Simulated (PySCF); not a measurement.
C4H2F2O2, SMILES FC1=C(C(CO1)=O)F. Atoms are numbered in the order given.

```xyz
10

O     -0.2991     2.3990     0.0000
C      0.0512     1.2414     0.0000
C      1.5087     0.7416     0.0000
O      1.4445    -0.7038     0.0000
C      0.1569    -1.0260     0.0000
F     -0.0891    -2.3043     0.0000
C     -0.7239     0.0089     0.0000
F     -2.0468    -0.0842     0.0000
H      2.0509     1.0692     0.8989
H      2.0509     1.0692    -0.8989
```

Geometry: B3LYP-D3(BJ)/def2-SVP. This is a generated structure with no PubChem entry under its InChIKey; it may be hypothetical. One conformer was computed; it need not be the lowest.

The numbers are results of HF/def2-TZVP in PySCF, not measurements.

ESP charges are fitted to the potential on shells at 1.4 to 2.0 van der Waals radii. Atomic charges (e):

| atom | ESP fit | Löwdin | meta-Löwdin | Mulliken | IAO |
|---|---|---|---|---|---|
| O1 | -0.52 | 0.06 | -0.51 | -0.44 | [?] |
| C2 | 0.51 | -0.28 | 0.42 | 0.27 | 0.44 |
| C3 | -0.29 | -0.14 | 0.02 | 0.06 | -0.05 |
| O4 | -0.25 | 0.23 | -0.39 | -0.33 | -0.40 |
| C5 | 0.43 | -0.30 | 0.60 | 0.48 | [?] |
| F6 | -0.13 | 0.23 | -0.25 | -0.20 | -0.26 |
| C7 | 0.01 | -0.26 | 0.12 | 0.13 | [?] |
| F8 | -0.16 | 0.17 | -0.29 | -0.25 | [?] |
| H9 | 0.20 | 0.14 | 0.14 | 0.14 | 0.17 |
| H10 | 0.20 | 0.14 | 0.14 | 0.14 | 0.17 |

Question: What belongs in the gaps? (The exact figures need the calculation; the answer reports its results.)

Answer: 
- O1, IAO: -0.51
- C5, IAO: 0.62
- C7, IAO: 0.12
- F8, IAO: -0.30

Question: Give the Mayer and Wiberg (Löwdin basis) orders of the bonds. (Estimate from the structure and the level; the computed values follow.)

Answer: 
```tsv
bond	Mayer	Wiberg
O1–C2	1.97	2.64
C2–C3	1.00	1.10
C3–O4	0.84	1.28
O4–C5	1.16	1.65
C5–F6	1.08	1.81
C2–C7	1.11	1.22
C5–C7	1.72	1.70
C7–F8	0.98	1.72
C3–H9	0.96	0.88
C3–H10	0.96	0.88
```
